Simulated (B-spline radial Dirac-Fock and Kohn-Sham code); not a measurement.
**The Re-like isoelectronic sequence (75 electrons), Z = 89 to 102**

Model: Dirac-Fock ΔSCF + Breit + QED. Program: a radial finite-basis atomic code. Binding energies in eV, tabulated ground configurations ([Xe] 4f14 5d7 throughout). No correlation.

```tsv
ion	4s	5p1/2	5p3/2	outermost level	NIST ionisation energy
Ac¹⁴⁺	1524.4	451.1	405.4	308.0 (5d)	305 ± 3
Th¹⁵⁺	1608.4	491.0	441.1	339.7 (5d)	336 ± 3
Pa¹⁶⁺	1695.3	532.4	478.2	372.7 (5d)	369 ± 3
U¹⁷⁺	1784.8	575.3	516.4	406.8 (5d)	402 ± 3
Np¹⁸⁺	1877.3	619.7	555.9	442.1 (5d)	438 ± 3
Pu¹⁹⁺	?	?	?	?	?
Am²⁰⁺	2070.5	713.3	638.5	516.3 (5d)	511 ± 4
Cm²¹⁺	2171.6	762.4	681.6	555.2 (5d)	550 ± 4
Bk²²⁺	2275.6	813.1	725.9	595.3 (5d)	590 ± 4
Cf²³⁺	2382.6	865.4	771.5	636.5 (5d)	630 ± 4
Es²⁴⁺	2492.7	919.4	818.2	678.9 (5d)	672 ± 4
Fm²⁵⁺	2605.8	974.9	866.2	722.5 (5d)	716 ± 4
Md²⁶⁺	2722.2	1032.2	915.4	767.3 (5d)	760 ± 4
No²⁷⁺	2841.7	1091.2	965.8	813.2 (5d)	805 ± 4
```

Question: Fill in the row of Pu¹⁹⁺.

Answer: 4s 1972.4, 5p1/2 665.7, 5p3/2 596.5, outermost 478.6 (5d), NIST 474 ± 4 eV.

NIST's values are for the lowest levels; a dash marks a value that is missing or belongs to another shell. Their kind here: theoretical. Where a p, d or f shell is open in either ion the computed value averages over both j values and all terms, while the table refers to the lowest levels; that difference holds spin-orbit splitting (largest in heavy or highly charged ions), term energies where several electrons share open shells, and correlation, and it can reach 10 % or more.
